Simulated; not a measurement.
Problem. Species: Ra. Configuration: [Rn] 7s2. Method: scalar-relativistic Kohn-Sham, BLYP, spin-polarised, spherical densities, point nucleus; computed with a radial shooting solver on a logarithmic mesh with Libxc functionals. Some entries of the table are withheld. Estimate them.

orbital,occ.,eigenvalue (hartree),<r^2> (bohr^2)
1s,2,-3831.226,(1)
2s,2,(2),0.004446
2p,6,-592.9545,0.003896
3s,2,-174.6332,(3)
3p,6,-143.4324,0.03012
3d,10,-114.5759,0.02502
4s,2,-42.82597,0.1333
4p,6,-32.62300,0.1544
4d,10,-21.75174,0.1700
4f,14,(4),0.1772
5s,2,-8.89952,0.5977
5p,6,-5.85299,0.7653
5d,10,-2.53070,1.131
6s,2,-1.27666,3.132
6p,6,-0.59998,4.984
7s,2,-0.11525,25.38

Solution. 
(1) 1s <r^2> (bohr^2): 0.0002957
(2) 2s eigenvalue (hartree): -704.0816
(3) 3s <r^2> (bohr^2): 0.02850
(4) 4f eigenvalue (hartree): -10.00086

Time and hardware: the calculation behind this took 0.38 s on one thread (processor not recorded).
